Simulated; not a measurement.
Two isomers of C3H7NSi: A = `C#C[SiH2]CN`, B = `C#CN(C)[SiH3]`.

Calculated with an electronic-structure code (gas phase, PBE0-D4/def2-TZVP geometries, no zero-point term in ΔE). CCSD(T)/CBS is the MP2 limit (def2-TZVPP, def2-QZVPP) plus CCSD(T) − MP2 in def2-TZVPP, frozen cores. Functionals use def2-TZVPP. B3LYP here is the variant with VWN-RPA as its local correlation; programs differ in this. Each species was taken in one conformer, which may not be the lowest.

Problem. Which is lower in electronic energy at CCSD(T)/CBS, and by how much? (An estimate is asked.)

Solution. Computed: A, by 6.6 kcal/mol.

Problem. Give E(B) − E(A) in kcal/mol with HF/def2-TZVPP, CCSD(T)/def2-TZVPP, B3LYP-D4, PBE0-D4, MP2/def2-TZVPP, PBE-D4, B3LYP. (Best estimate.)

Solution. The calculation gave: HF/def2-TZVPP 3.0, CCSD(T)/def2-TZVPP 5.9, B3LYP-D4 2.9, PBE0-D4 3.8, MP2/def2-TZVPP 5.3, PBE-D4 3.8, B3LYP 3.3. None reverses the order clearly.

Largest T1 diagnostic: 0.012.

In def2-TZVPP, CCSD(T) changes the Hartree–Fock value by +2.9 kcal/mol (the triples alone add +0.2 kcal/mol) and MP2 changes it by +2.3 kcal/mol.

Wall times of runs on species here (12 atoms): PBE-D4/def2-TZVPP single point (2 runs), 1.6 to 3.4 s each; PBE0-D4/def2-TZVP vibrational analysis, 2.2 min. They ran on 4 threads of AMD EPYC 7R13 or Intel Xeon 6975P-C. The hosts were shared, and the program was a development build.
